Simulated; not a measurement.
`CB[Se][AlH][SH]` at its PBE0-D4/def2-TZVP geometry, where that method's forces vanish. Charge 0, multiplicity 1.

```xyz
11

C     0.0513   -1.5684    1.3271
B     0.2725   -0.2603    0.5230
Se    1.8861    0.4667   -0.1842
Al    0.0211    1.7591   -0.7913
S    -0.8513    1.4750   -2.7813
H    -0.6522   -2.2175    0.7923
H    -0.4273   -1.3442    2.2873
H     0.9701   -2.1251    1.5125
H    -0.7771    0.3840    0.3244
H    -0.4373    2.9987    0.0624
H    -0.0558    0.4318   -3.0722
```

**Question.** What forces (eV/Å) does PBE-D4/def2-TZVPP give on these atoms? (Estimate.)

**Answer.** The program gave:
```
C1   0.045  0.088 -0.066
B2  -0.079  0.010  0.010
Se3  0.375 -0.034 -0.019
Al4 -0.054  0.031  0.059
S5  -0.235  0.183 -0.141
H6  -0.141 -0.135 -0.083
H7  -0.101  0.026  0.186
H8   0.176 -0.120  0.043
H9  -0.099  0.051  0.002
H10 -0.035  0.094  0.058
H11  0.149 -0.194 -0.048
```

Wall-clock times of runs on this molecule (11 atoms): PBE-D4/def2-TZVPP single point, 4.4 s; PBE0-D4/def2-TZVPP single point, 6.5 s; PBE0-D4/def2-TZVP relaxation, 72 s. They ran on 4 threads of Arm Neoverse V1. The hosts were shared, so the times are rough. The program was a development build.
